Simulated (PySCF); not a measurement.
Input for PySCF:
```python
from pyscf import gto, scf, dft, solvent

mol = gto.Mole()
mol.atom = '''
    Si   -0.00694582    0.01102555    1.17502224
    Si    0.00576956    0.03676145   -1.09538941
    H    -1.16877904   -0.49195748    1.91168064
    H     1.16087215   -0.45701581    1.92512387
    H     0.02916079   -1.24194353   -1.82537250
    H    -1.19026257    0.74313294   -1.57000039
    H     1.18547634    0.77876587   -1.55629122
'''
mol.basis = 'cc-pvdz'
mol.spin = 1
mol.verbose = 3
mol.build()

mf = dft.UKS(mol)
mf.xc = 'm062x'
mf.kernel()
```

Task: What does this run give for the dipole moment, <S^2>, Mulliken (on the basis functions themselves) charges in atom order?

Result: 
```
Quantity                                                                                                                          Result
------------------------------------------------------------------  --------------------------------------------------------------------
dipole moment                                                                                                                     0.02 D
<S^2>                                                                                                                              0.754
Mulliken (on the basis functions themselves) charges in atom order  Si1 0.03, Si2 0.15, H3 -0.02, H4 -0.02, H5 -0.04, H6 -0.05, H7 -0.05
```

These values belong to the state on which the SCF converged, which isn't shown to be the lowest.

Task: Roughly what does it cost on one core?

Result: about 15 core-seconds (a rough figure).
